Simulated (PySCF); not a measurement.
The PySCF input:
```python
from pyscf import gto, scf, dft, solvent

mol = gto.M(
    atom='''
C     1.04690000    0.47420000   -0.02310000
C    -0.08440000   -0.53690000   -0.15580000
N    -1.36830000    0.14150000   -0.05070000
H     2.00860000   -0.01540000   -0.15110000
H     0.93950000    1.25090000   -0.77570000
H     1.02360000    0.94200000    0.96030000
H     0.04840000   -1.33170000    0.59900000
H    -0.04560000   -1.00550000   -1.14360000
H    -2.12820000   -0.52960000   -0.10670000
H    -1.44060000    0.61050000    0.84750000
''',
    basis='def2-svp',
    spin=2,
    verbose=4,
)

mf = dft.UKS(mol)
mf.xc = 'b3lyp'
mf = mf.PCM()
mf.with_solvent.method = 'IEF-PCM'
mf.with_solvent.eps = 8.93
mf.with_solvent.vdw_scale = 1.4
mf.kernel()
```

What does this run give for the Mulliken (on the basis functions themselves) charges in atom order, nuclear repulsion energy, HOMO energy, total energy, dipole moment?


```
Property                                                                                                                                                  Value
------------------------------------------------------------------  -------------------------------------------------------------------------------------------
Mulliken (on the basis functions themselves) charges in atom order  C1 0.01, C2 0.10, N3 0.38, H4 0.02, H5 0.03, H6 0.00, H7 0.01, H8 0.02, H9 -0.33, H10 -0.24
nuclear repulsion energy                                                                                                                             83.2328 Eh
HOMO energy                                                                                                                                            -0.89 eV
total energy                                                                                                                                       -134.8392 Eh
dipole moment                                                                                                                                            2.99 D
```

These values belong to a triplet of ethylamine (`spin=2`) at the fixed geometry of the input. It is an excited state: the molecule's ground state is a closed-shell singlet. Nor is the SCF solution shown to be the lowest triplet. Low excited states of saturated amines are Rydberg-like, and def2-SVP has no diffuse functions to describe them, so the HOMO energy, charges, dipole moment and total energy here depend strongly on the basis.
